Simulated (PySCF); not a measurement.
PySCF job for 1-fluoro-3-methylidenecyclobutane (C5H7F), SMILES C1C(F)CC1=C, HF/def2-TZVP. Geometry: B3LYP-D3(BJ)/def2-SVP.

```python
import numpy as np
from pyscf import gto, scf, dft, lo
from pyscf.data import radii
from pyscf.prop.polarizability import rks as pol

mol = gto.M(
    atom='''
    C    -2.40383876   -0.00741965    0.00000000
    C    -1.07613393   -0.09207226    0.00000000
    C    -0.01592514   -0.05836242    1.08891685
    C     0.97440997    0.41044737   -0.00000000
    F     2.20854258   -0.19417972   -0.00000000
    C    -0.01592514   -0.05836242   -1.08891685
    H    -2.97059979    0.02831365    0.93486895
    H    -2.97059979    0.02831365   -0.93486896
    H    -0.17961704    0.58350274    1.96760910
    H     0.26242426   -1.07208208    1.42475171
    H     1.12317997    1.50276521   -0.00000000
    H     0.26242426   -1.07208208   -1.42475170
    H    -0.17961704    0.58350273   -1.96760911
    ''',
    basis='def2-TZVP',
    charge=0,
    spin=0,
    symmetry=True,
    max_memory=1600,
    verbose=4,
)
mf = scf.RHF(mol).density_fit(auxbasis='def2-universal-jkfit')
mf.conv_tol = 1e-10
mf.max_cycle = 100
mf.kernel()
mf.analyze()

# [left out here: the lines that compute and print the populations, bond orders and multipoles]
```

Program output:

```
PySCF version 2.14.0

[INPUT] verbose = 4
[INPUT] num. atoms = 13
[INPUT] num. electrons = 46
[INPUT] charge = 0
[INPUT] spin (= nelec alpha-beta = 2S) = 0
[INPUT] symmetry True subgroup None
[INPUT] Mole.unit = angstrom
[INPUT] Symbol           X                Y                Z      unit          X                Y                Z       unit  Magmom
[INPUT]  1 C     -2.403838760000  -0.007419650000   0.000000000000 AA   -4.542596904014  -0.014021106440   0.000000000000 Bohr   0.0
[INPUT]  2 C     -1.076133930000  -0.092072260000   0.000000000000 AA   -2.033598401052  -0.173991355070   0.000000000000 Bohr   0.0
[INPUT]  3 C     -0.015925140000  -0.058362420000   1.088916850000 AA   -0.030094153095  -0.110288989767   2.057754618924 Bohr   0.0
[INPUT]  4 C      0.974409970000   0.410447370000   0.000000000000 AA    1.841367976346   0.775633117848   0.000000000000 Bohr   0.0
[INPUT]  5 F      2.208542580000  -0.194179720000   0.000000000000 AA    4.173540610640  -0.366946489745   0.000000000000 Bohr   0.0
[INPUT]  6 C     -0.015925140000  -0.058362420000  -1.088916850000 AA   -0.030094153095  -0.110288989767  -2.057754618924 Bohr   0.0
[INPUT]  7 H     -2.970599790000   0.028313650000   0.934868950000 AA   -5.613620028790   0.053505044087   1.766646277860 Bohr   0.0
[INPUT]  8 H     -2.970599790000   0.028313650000  -0.934868960000 AA   -5.613620028790   0.053505044087  -1.766646296757 Bohr   0.0
[INPUT]  9 H     -0.179617040000   0.583502740000   1.967609100000 AA   -0.339427012905   1.102660371533   3.718242319202 Bohr   0.0
[INPUT] 10 H      0.262424260000  -1.072082080000   1.424751710000 AA    0.495909979842  -2.025941514254   2.692390527406 Bohr   0.0
[INPUT] 11 H      1.123179970000   1.502765210000   0.000000000000 AA    2.122502531897   2.839814676425   0.000000000000 Bohr   0.0
[INPUT] 12 H      0.262424260000  -1.072082080000  -1.424751700000 AA    0.495909979842  -2.025941514254  -2.692390508508 Bohr   0.0
[...]
MO #218 (A' #131), energy= 9.02498955768619 occ= 0
MO #219 (A" #88), energy= 9.02579775351401 occ= 0
MO #220 (A" #89), energy= 9.43777635997035 occ= 0
MO #221 (A' #132), energy= 9.4500891877401 occ= 0
MO #222 (A' #133), energy= 9.64215211759504 occ= 0
MO #223 (A' #134), energy= 23.4278026380115 occ= 0
MO #224 (A' #135), energy= 23.4778837457485 occ= 0
MO #225 (A' #136), energy= 23.588632252996 occ= 0
MO #226 (A" #90), energy= 23.6233373761739 occ= 0
MO #227 (A' #137), energy= 24.1859609071247 occ= 0
MO #228 (A' #138), energy= 59.1358625582848 occ= 0
 ** Mulliken pop on meta-lowdin orthogonal AOs  **
 ** Mulliken pop  **
pop of  0 C 1s            1.99999
pop of  0 C 2s            1.00929
pop of  0 C 3s            0.00356
pop of  0 C 4s            0.00082
pop of  0 C 5s            0.00011
pop of  0 C 2px           1.06670
pop of  0 C 2py           1.05869
pop of  0 C 2pz           1.10059
pop of  0 C 3px           0.00572
pop of  0 C 3py           0.00943
pop of  0 C 3pz           0.00340
pop of  0 C 4px           0.00092
pop of  0 C 4py           0.00049
pop of  0 C 4pz           0.00056
pop of  0 C 3dxy          0.00197
pop of  0 C 3dyz          0.00001
pop of  0 C 3dz^2         0.00337
pop of  0 C 3dxz          0.00163
pop of  0 C 3dx2-y2       0.00297
pop of  0 C 4dxy          0.00006
pop of  0 C 4dyz          0.00000
pop of  0 C 4dz^2         0.00004
pop of  0 C 4dxz          0.00058
pop of  0 C 4dx2-y2       0.00001
pop of  0 C 4f-3          0.00013
pop of  0 C 4f-2          0.00001
pop of  0 C 4f-1          0.00007
pop of  0 C 4f+0          0.00005
pop of  0 C 4f+1          0.00121
pop of  0 C 4f+2          0.00043
pop of  0 C 4f+3          0.00037
pop of  1 C 1s            1.99999
pop of  1 C 2s            0.96806
pop of  1 C 3s            0.00384
pop of  1 C 4s            0.00026
pop of  1 C 5s            0.00017
pop of  1 C 2px           1.02957
pop of  1 C 2py           0.94428
pop of  1 C 2pz           0.99098
pop of  1 C 3px           0.00336
pop of  1 C 3py           0.00658
pop of  1 C 3pz           0.00320
pop of  1 C 4px           0.00033
pop of  1 C 4py           0.00026
pop of  1 C 4pz           0.00010
pop of  1 C 3dxy          0.00206
pop of  1 C 3dyz          0.00006
pop of  1 C 3dz^2         0.00155
pop of  1 C 3dxz          0.00215
pop of  1 C 3dx2-y2       0.00310
pop of  1 C 4dxy          0.00012
pop of  1 C 4dyz          0.00011
pop of  1 C 4dz^2         0.00042
pop of  1 C 4dxz          0.00085
pop of  1 C 4dx2-y2       0.00020
pop of  1 C 4f-3          0.00031
pop of  1 C 4f-2          0.00001
pop of  1 C 4f-1          0.00002
pop of  1 C 4f+0          0.00005
pop of  1 C 4f+1          0.00085
pop of  1 C 4f+2          0.00036
pop of  1 C 4f+3          0.00102
pop of  2 C 1s            1.99999
pop of  2 C 2s            1.02092
pop of  2 C 3s            0.00242
pop of  2 C 4s            0.00137
pop of  2 C 5s            0.00005
pop of  2 C 2px           1.01332
pop of  2 C 2py           1.10089
pop of  2 C 2pz           1.03566
pop of  2 C 3px           0.00337
pop of  2 C 3py           0.00205
pop of  2 C 3pz           0.00334
pop of  2 C 4px           0.00044
pop of  2 C 4py           0.00075
pop of  2 C 4pz           0.00054
pop of  2 C 3dxy          0.00112
pop of  2 C 3dyz          0.00155
pop of  2 C 3dz^2         0.00133
pop of  2 C 3dxz          0.00310
pop of  2 C 3dx2-y2       0.00231
pop of  2 C 4dxy          0.00012
pop of  2 C 4dyz          0.00053
pop of  2 C 4dz^2         0.00028
pop of  2 C 4dxz          0.00035
pop of  2 C 4dx2-y2       0.00045
pop of  2 C 4f-3          0.00012
pop of  2 C 4f-2          0.00032
pop of  2 C 4f-1          0.00048
pop of  2 C 4f+0          0.00014
pop of  2 C 4f+1          0.00011
pop of  2 C 4f+2          0.00100
pop of  2 C 4f+3          0.00012
pop of  3 C 1s            1.99999
pop of  3 C 2s            0.97474
pop of  3 C 3s            0.00434
pop of  3 C 4s            0.00070
pop of  3 C 5s            0.00009
pop of  3 C 2px           0.69790
pop of  3 C 2py           0.99855
pop of  3 C 2pz           1.01453
pop of  3 C 3px           0.00740
pop of  3 C 3py           0.00465
pop of  3 C 3pz           0.00330
pop of  3 C 4px           0.00029
pop of  3 C 4py           0.00077
pop of  3 C 4pz           0.00017
pop of  3 C 3dxy          0.00357
pop of  3 C 3dyz          0.00098
pop of  3 C 3dz^2         0.00197
pop of  3 C 3dxz          0.00496
pop of  3 C 3dx2-y2       0.00414
pop of  3 C 4dxy          0.00044
pop of  3 C 4dyz          0.00014
pop of  3 C 4dz^2         0.00045
pop of  3 C 4dxz          0.00023
pop of  3 C 4dx2-y2       0.00056
pop of  3 C 4f-3          0.00096
pop of  3 C 4f-2          0.00009
pop of  3 C 4f-1          0.00029
pop of  3 C 4f+0          0.00015
pop of  3 C 4f+1          0.00066
pop of  3 C 4f+2          0.00015
pop of  3 C 4f+3          0.00038
pop of  4 F 1s            1.99999
pop of  4 F 2s            1.84169
pop of  4 F 3s            0.00351
pop of  4 F 4s            0.00074
pop of  4 F 5s            0.00001
pop of  4 F 2px           1.64770
pop of  4 F 2py           1.89096
pop of  4 F 2pz           1.96655
pop of  4 F 3px           0.00123
pop of  4 F 3py           0.00325
pop of  4 F 3pz           0.00315
pop of  4 F 4px           0.00106
pop of  4 F 4py           0.00093
pop of  4 F 4pz           0.00094
pop of  4 F 3dxy          0.00249
pop of  4 F 3dyz          0.00022
pop of  4 F 3dz^2         0.00115
pop of  4 F 3dxz          0.00084
pop of  4 F 3dx2-y2       0.00194
pop of  4 F 4dxy          0.00023
pop of  4 F 4dyz          0.00003
pop of  4 F 4dz^2         0.00011
pop of  4 F 4dxz          0.00007
pop of  4 F 4dx2-y2       0.00019
pop of  4 F 4f-3          0.00012
pop of  4 F 4f-2          0.00002
pop of  4 F 4f-1          0.00002
pop of  4 F 4f+0          0.00002
pop of  4 F 4f+1          0.00006
pop of  4 F 4f+2          0.00001
pop of  4 F 4f+3          0.00006
pop of  5 C 1s            1.99999
pop of  5 C 2s            1.02092
pop of  5 C 3s            0.00242
pop of  5 C 4s            0.00137
pop of  5 C 5s            0.00005
pop of  5 C 2px           1.01332
pop of  5 C 2py           1.10089
pop of  5 C 2pz           1.03566
pop of  5 C 3px           0.00337
pop of  5 C 3py           0.00205
pop of  5 C 3pz           0.00334
pop of  5 C 4px           0.00044
pop of  5 C 4py           0.00075
pop of  5 C 4pz           0.00054
pop of  5 C 3dxy          0.00112
pop of  5 C 3dyz          0.00155
pop of  5 C 3dz^2         0.00133
pop of  5 C 3dxz          0.00310
pop of  5 C 3dx2-y2       0.00231
pop of  5 C 4dxy          0.00012
pop of  5 C 4dyz          0.00053
pop of  5 C 4dz^2         0.00028
pop of  5 C 4dxz          0.00035
pop of  5 C 4dx2-y2       0.00045
pop of  5 C 4f-3          0.00012
pop of  5 C 4f-2          0.00032
pop of  5 C 4f-1          0.00048
pop of  5 C 4f+0          0.00014
pop of  5 C 4f+1          0.00011
pop of  5 C 4f+2          0.00100
pop of  5 C 4f+3          0.00012
pop of  6 H 1s            0.88256
pop of  6 H 2s            0.00559
pop of  6 H 3s            0.00199
pop of  6 H 2px           0.00046
pop of  6 H 2py           0.00016
pop of  6 H 2pz           0.00097
pop of  7 H 1s            0.88256
pop of  7 H 2s            0.00559
pop of  7 H 3s            0.00199
pop of  7 H 2px           0.00046
pop of  7 H 2py           0.00016
pop of  7 H 2pz           0.00097
pop of  8 H 1s            0.89134
pop of  8 H 2s            0.00479
pop of  8 H 3s            0.00191
pop of  8 H 2px           0.00007
pop of  8 H 2py           0.00041
pop of  8 H 2pz           0.00082
pop of  9 H 1s            0.88028
pop of  9 H 2s            0.00497
pop of  9 H 3s            0.00205
pop of  9 H 2px           0.00012
pop of  9 H 2py           0.00103
pop of  9 H 2pz           0.00026
pop of  10 H 1s           0.89896
pop of  10 H 2s           0.00590
pop of  10 H 3s           0.00227
pop of  10 H 2px          0.00032
pop of  10 H 2py          0.00159
pop of  10 H 2pz          0.00008
pop of  11 H 1s           0.88028
pop of  11 H 2s           0.00497
pop of  11 H 3s           0.00205
pop of  11 H 2px          0.00012
pop of  11 H 2py          0.00103
pop of  11 H 2pz          0.00026
pop of  12 H 1s           0.89134
pop of  12 H 2s           0.00479
pop of  12 H 3s           0.00191
pop of  12 H 2px          0.00007
pop of  12 H 2py          0.00041
pop of  12 H 2pz          0.00082
 [note: PySCF takes these on meta-Lowdin orbitals]
 ** Mulliken atomic charges  **
charge of    0C =     -0.27320
charge of    1C =      0.03578
charge of    2C =     -0.19856
charge of    3C =      0.27245
charge of    4F =     -0.36928
charge of    5C =     -0.19856
charge of    6H =      0.10828
charge of    7H =      0.10828
charge of    8H =      0.10066
charge of    9H =      0.11130
charge of   10H =      0.09088
charge of   11H =      0.11130
charge of   12H =      0.10066
Dipole moment(X, Y, Z, Debye): -1.37966,  0.68386, -0.00000
Mulliken charges [-0.2674 -0.1837 -0.1052  0.2094 -0.3101 -0.1052  0.1301  0.1301  0.1101
  0.1054  0.0707  0.1054  0.1101] spin [0. 0. 0. 0. 0. 0. 0. 0. 0. 0. 0. 0. 0.]
lowdin charges [-0.1977 -0.187  -0.1606 -0.2574  0.0536 -0.1606  0.1222  0.1222  0.1261
  0.143   0.1271  0.143   0.1261] spin [0. 0. 0. 0. 0. 0. 0. 0. 0. 0. 0. 0. 0.]
meta_lowdin charges [-0.2732  0.0358 -0.1986  0.2725 -0.3693 -0.1986  0.1083  0.1083  0.1007
  0.1113  0.0909  0.1113  0.1007] spin [0. 0. 0. 0. 0. 0. 0. 0. 0. 0. 0. 0. 0.]
IAO charges [-0.3265  0.0318 -0.2568  0.2505 -0.3754 -0.2568  0.1369  0.1369  0.1297
  0.1401  0.1198  0.1401  0.1297] spin [0. 0. 0. 0. 0. 0. 0. 0. 0. 0. 0. 0. 0.]
bond order C1-C2: Mayer 1.898, Wiberg (Lowdin) 2.111
bond order C1-C3: Mayer -0.021, Wiberg (Lowdin) 0.179
bond order C2-C3: Mayer 0.975, Wiberg (Lowdin) 1.112
bond order C2-C4: Mayer -0.011, Wiberg (Lowdin) 0.305
bond order C3-C4: Mayer 1.024, Wiberg (Lowdin) 1.127
bond order C4-F5: Mayer 0.905, Wiberg (Lowdin) 1.604
bond order C1-C6: Mayer -0.021, Wiberg (Lowdin) 0.179
bond order C2-C6: Mayer 0.975, Wiberg (Lowdin) 1.112
bond order C3-C6: Mayer -0.031, Wiberg (Lowdin) 0.266
bond order C4-C6: Mayer 1.024, Wiberg (Lowdin) 1.127
bond order C1-H7: Mayer 0.976, Wiberg (Lowdin) 0.892
bond order C2-H7: Mayer -0.012, Wiberg (Lowdin) 0.118
bond order C1-H8: Mayer 0.976, Wiberg (Lowdin) 0.892
bond order C2-H8: Mayer -0.012, Wiberg (Lowdin) 0.118
bond order C3-H9: Mayer 0.967, Wiberg (Lowdin) 0.878
bond order C3-H10: Mayer 0.942, Wiberg (Lowdin) 0.846
bond order C4-H11: Mayer 0.999, Wiberg (Lowdin) 0.857
bond order C6-H12: Mayer 0.942, Wiberg (Lowdin) 0.846
bond order C6-H13: Mayer 0.967, Wiberg (Lowdin) 0.878
dipole / D [-1.3797  0.6839 -0.    ] traceless quadrupole (Buckingham) / D A [[-6.4632  1.3893  0.    ]
 [ 1.3893  1.3758 -0.    ]
 [ 0.     -0.      5.0874]]
ESP charges [-0.7929  0.3627 -0.4184  0.433  -0.325  -0.4184  0.2676  0.2676  0.1341
  0.1613  0.0328  0.1613  0.1341]
Isotropic polarizability 56.9014269368
Polarizability anisotropy 25.5852569168
```

The calculation finished and met its thresholds.
